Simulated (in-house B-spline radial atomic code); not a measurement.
Orbital energies and mean radii along the 81-electron series, configuration 1s2 2s2 2p6 3s2 3p6 3d10 4s2 4p6 4d10 4f14 5s2 5p6 5d10 6s2 6p1/2(1). The effective charge is n√(-2ε), a non-relativistic measure. Computed with a B-spline radial code for spherical atoms: Dirac-Hartree-Fock, jj configuration that fills j = l - 1/2 first, finite nuclei.

```
 ion   Z  energy of 5d3/2 (Eh)  mean radius of 5d3/2 (bohr)  energy of 6s1/2 (Eh)  mean radius of 6s1/2 (bohr)  energy of 5p1/2 (Eh)  mean radius of 5p1/2 (bohr)  effective charge of 5d3/2
  Tl  81              -0.87682                       1.3447              -0.43762                       2.5909               -3.9673                      0.95468                     6.6212
 Pb+  82               -1.4058                       1.2651              -0.81139                       2.3157               -4.7076                      0.92436                     8.3839
Bi2+  83               -2.0162                        1.197               -1.2459                       2.1186               -5.5386                      0.89558                      10.04
Po3+  84                     ?                            ?                     ?                            ?                     ?                            ?                          ?
At4+  85               -3.4327                       1.0868               -2.2639                       1.8424                -7.422                      0.84239                     13.101
Rn5+  86               -4.2281                       1.0411               -2.8404                       1.7385               -8.4637                      0.81786                      14.54
Fr6+  87                     ?                            ?                     ?                            ?                     ?                            ?                          ?
Ra7+  88               -5.9791                      0.96302               -4.1194                       1.5709               -10.734                      0.77253                      17.29
```

(1) Fill in the row of Po3+.

(2) Fill in the row of Fr6+.

(3) How does the screening of 5d3/2 change?

Results:

(1) energy of 5d3/2 (Eh): -2.6941; mean radius of 5d3/2 (bohr): 1.1383; energy of 6s1/2 (Eh): -1.7316; mean radius of 6s1/2 (bohr): 1.9662; energy of 5p1/2 (Eh): -6.4456; mean radius of 5p1/2 (bohr): 0.86827; effective charge of 5d3/2: 11.606.

(2) energy of 5d3/2 (Eh): -5.0775; mean radius of 5d3/2 (bohr): 1.0001; energy of 6s1/2 (Eh): -3.4593; mean radius of 6s1/2 (bohr): 1.6491; energy of 5p1/2 (Eh): -9.5682; mean radius of 5p1/2 (bohr): 0.7946; effective charge of 5d3/2: 15.934.

(3) Z less the effective charge goes from 74.38 at Z = 81 to 70.71 at Z = 88; as the effective charge is taken from the energy by the non-relativistic formula, relativistic binding enters this too.

Run times: 8 timed runs behind this took 1.1 to 2.2 s of wall time each (median 1.4 s), on one thread (processor not recorded).
